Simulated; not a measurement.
All-electron atom: Ir2+ in [Kr] 4d10 4f14 5s1.5 5p6 5d7 6p0.5 (fractional occupations, a model configuration).

All-electron calculation, scalar-relativistic Kohn-Sham, exchange-only PBE, spin-unpolarised, spherical densities, finite nucleus; Fermi nuclear charge, rms radius 5.4032 fm. Program: a radial shooting solver on a logarithmic mesh with Libxc functionals.

Energy parts (eV):
| part | energy |
|---|---|
| total | -484815.50 |
| kinetic | 538878.14 |
| electron-nucleus | -1201417.72 |
| Hartree | 186993.84 |
| exchange | -9269.76 |

Orbitals (lengths in bohr, moments of r in powers of bohr; <r^-3> diverges for s and p1/2; r(max) is where P^2 peaks):
orbital  occ.  eigenvalue (eV)   <1/r>   r(max)      <r^2>  <r^-3>
1s          2        -76123.88   92.15  0.01082  0.0004196       -
2s          2        -13335.27   21.59  0.06230   0.006418       -
2p          6        -11591.38   19.36  0.05138   0.005363   23040
3s          2        -3135.132   8.002   0.1757    0.04149       -
3p          6        -2624.961   7.338   0.1745    0.04244    5218
3d         10        -2062.454   6.918   0.1421    0.03516   657.6
4s          2        -685.2833   3.418   0.3972     0.2023       -
4p          6        -517.8965   3.095   0.4174     0.2307    1238
4d         10        -312.0606   2.767   0.4262     0.2646   135.3
4f         14         -83.2132   2.319   0.3949     0.3490   25.05
5s        1.5        -118.3248   1.383   0.8891      1.065       -
5p          6         -74.7429   1.175   0.9999      1.430   201.7
5d          7         -25.8522  0.8211    1.275      2.946   12.22
6s          0         -22.0580  0.5006    2.235      7.231       -
6p        0.5         -14.5391  0.3875    2.822      11.75   20.27
6d          0          -7.3844  0.2488    4.553      28.66   1.126

The highest occupied level is 6p at -14.539 eV. The configuration is held as typed, so some empty levels lie below it. Summed over all electrons, <r^2> = 46.73 bohr^2, which gives a Langevin (diamagnetic) susceptibility term of -37 x 10^-6 cm^3/mol.

Timing: the calculation behind this took 0.21 s of wall time on one thread (processor not recorded).
